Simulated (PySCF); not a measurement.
Computed shifts of a molecule C3H2F2O2, PBE/pcSseg-1 in PySCF, GIAO, gas phase, equivalent atoms averaged, in ppm (number of nuclei): ¹³C: 166.0 (1), 136.5 (1), 63.5 (1). ¹⁹F: -94.9 (2). ¹H: 4.23 (2). References: ¹³C against TMS (σ = 182.0 ppm); ¹⁷O against H2O (σ = 334.3 ppm); ¹⁹F against CFCl3 (σ = 133.6 ppm); ¹H against TMS (σ = 31.49 ppm), references at their B3LYP-D3(BJ)/def2-TZVP geometries, non-relativistic. Coordinates come from a TPSSh-D3(BJ)/def2-SVP optimisation. The values are those of a single conformer.

Which structure fits?
A) C=C1OC(F)(F)O1
B) FC1=C(F)OCO1
C) FC(F)=C1OCO1
D) FC1(F)OC=CO1

A, C=C1OC(F)(F)O1
